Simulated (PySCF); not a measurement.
Positional isomers: azulene methoxy. All species are isolated molecules in the gas phase. One relaxed conformer stands for each flexible species; it need not be the lowest. Strings in code marks are SMILES.

The vertical ionisation energy (Delta-SCF) from two functionals at the same geometries (PBE0-D4/def2-SVP), both in PySCF: PBE-D3(BJ)/def2-TZVP and B3LYP-D3(BJ)/def2-TZVP. B3LYP has the VWN-RPA correlation part, as in Gaussian. Delta-SCF ions had no search for a lower state. 

```json
[
 {"species": "`COc1cc2cccccc-2c1` (C–O–C–C torsion 0°)", "PBE-D3(BJ)/def2-TZVP (eV)": "7.24", "B3LYP-D3(BJ)/def2-TZVP (eV)": "7.25"},
 {"species": "`O(C)c1ccc2cccc-2cc1` (C–O–C–C torsion 0°)", "PBE-D3(BJ)/def2-TZVP (eV)": "7.11", "B3LYP-D3(BJ)/def2-TZVP (eV)": "7.11"},
 {"species": "`COc1cccc2cccc-2c1` (C–O–C–C torsion 180°)", "PBE-D3(BJ)/def2-TZVP (eV)": "6.88", "B3LYP-D3(BJ)/def2-TZVP (eV)": "6.90"}
]
```

Over these rows, drawn at random from the members with no instability flagged (it was tested for open shells, ions and some series alone), PBE minus B3LYP-D3(BJ): mean -0.01 eV, from -0.02 eV to 0.00 eV.
